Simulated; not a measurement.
Task: Species: neutral polonium. Configuration: [Xe] 4f14 5d10 6s1 6p4 7p1 (not the ground configuration). All-electron calculation, Dirac Kohn-Sham, PBE, spin-unpolarised, spherical densities, point nucleus; open shells are shared between the two j in proportion to 2j + 1. Program: a radial shooting solver on a logarithmic mesh with Libxc functionals. Some entries of the table are withheld. Estimate them.

orbital,occ.,eigenvalue (eV),<1/r> (bohr^-1),<r> (bohr)
1s1/2,2,-93121.23,105.4,0.01553
2s1/2,2,-16796.04,26.16,0.06464
2p1/2,2,-16142.06,26.08,(1)
2p3/2,4,-13685.02,20.52,(2)
3s1/2,2,-4080.787,9.581,0.1681
3p1/2,2,-3785.622,9.484,0.1587
3p3/2,4,-3233.569,8.026,0.1754
3d3/2,4,-2752.880,(3),(4)
3d5/2,6,-2636.350,(5),(6)
4s1/2,2,-954.1323,4.077,0.3698
4p1/2,2,-825.3002,3.966,0.3704
4p3/2,4,-688.3441,3.462,0.4052
4d3/2,4,-479.5735,3.269,0.4079
4d5/2,6,-454.0273,3.157,0.4189
4f5/2,6,(7),2.836,0.4261
5s1/2,2,-178.0050,1.720,0.8099
4f7/2,8,(8),2.794,0.4321
5p1/2,2,-132.6943,1.599,(9)
5p3/2,4,-105.5432,1.415,(10)
5d3/2,4,-41.7133,1.148,1.147
5d5/2,6,-38.2435,1.106,1.186
6s1/2,1,-22.3712,0.6469,2.003
6p1/2,1.33333,-12.3500,0.5379,2.382
6p3/2,2.66667,-9.4385,0.4708,2.688
7s1/2,0,-2.6037,0.2094,6.011
7p1/2,0.333333,-1.3411,0.1493,8.160
7p3/2,0.666667,-1.1621,0.1365,8.853
6d3/2,0,(11),0.1983,6.587
6d5/2,0,(12),0.1875,6.916

Result: 
(1) 2p1/2 <r> (bohr): 0.05291
(2) 2p3/2 <r> (bohr): 0.06208
(3) 3d3/2 <1/r> (bohr^-1): 7.927
(4) 3d3/2 <r> (bohr): 0.1521
(5) 3d5/2 <1/r> (bohr^-1): 7.608
(6) 3d5/2 <r> (bohr): 0.1571
(7) 4f5/2 eigenvalue (eV): -182.5390
(8) 4f7/2 eigenvalue (eV): -176.5617
(9) 5p1/2 <r> (bohr): 0.8592
(10) 5p3/2 <r> (bohr): 0.9463
(11) 6d3/2 eigenvalue (eV): -1.0203
(12) 6d5/2 eigenvalue (eV): -0.9550

Time and hardware: the run behind this took 0.25 s on one thread (processor not recorded).
